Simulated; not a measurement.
Cn98+, 14 electrons, occupied as [Ne] 3s2 3p2 (not the ground configuration).

Calculated with a radial shooting solver on a logarithmic mesh with Libxc functionals: scalar-relativistic Kohn-Sham, PBE, spin-polarised, spherical densities, finite nucleus; open shells are filled with parallel spins first (spin-orbit coupling, left out, can overturn this in heavy ions); Fermi nuclear charge, rms radius 6.07 fm (estimated from 0.836 A^(1/3) + 0.57 fm).

Energy parts (eV):
part                       energy
total                  -868316.64
kinetic                1259764.65
electron-nucleus      -2173261.04
Hartree                  52952.19
exchange-correlation     -7772.43

Orbitals (lengths in bohr, moments of r in powers of bohr; r(max) is where P^2 peaks; r(90%) holds 90 % of the orbital's charge):
orbital  occ.  eigenvalue (eV)  <1/r>      <r^2>    r(max)  r(90%)
1s up       1        -203045.1  187.1  0.0001405  0.005269  0.0187
1s down     1        -203031.8  187.2  0.0001405  0.005269  0.0187
2s up       1        -49592.27  44.57   0.002010   0.03415  0.0646
2s down     1        -49581.90  44.56   0.002009   0.03416  0.0646
2p up       3        -39855.45  31.70   0.002071   0.03161  0.0674
2p down     3        -39841.60  31.70   0.002070   0.03162  0.0674
3s up       1        -19707.52  16.87    0.01193   0.09602   0.150
3s down     1        -19661.10  16.87    0.01194   0.09597   0.150
3p up       2        -16946.13  13.35    0.01368    0.1026   0.162
3p down     0        -16900.01  13.34    0.01370    0.1026   0.162
3d up       0        -15575.21  12.01    0.01112   0.08338   0.149
3d down     0        -15536.48  12.02    0.01112   0.08321   0.149
4s up       0        -10335.78  8.583    0.04244    0.1951   0.274
4s down     0        -10315.45  8.578    0.04250    0.1951   0.275

The highest occupied level is 3p up at -16946.1 eV. The density falls to 0.001 e/bohr^3 at r = 0.35 bohr. The spin density at the nucleus is -1962 e/bohr^3 (1s -1945, 2s 598, 3s -615). The electron density at the nucleus is 4.028e+07 e/bohr^3 (large components only).

Time and hardware: the calculation behind this took 0.13 s of wall time on one thread of Intel Xeon Platinum 8375C. The host was shared with other jobs, which can slow a run.
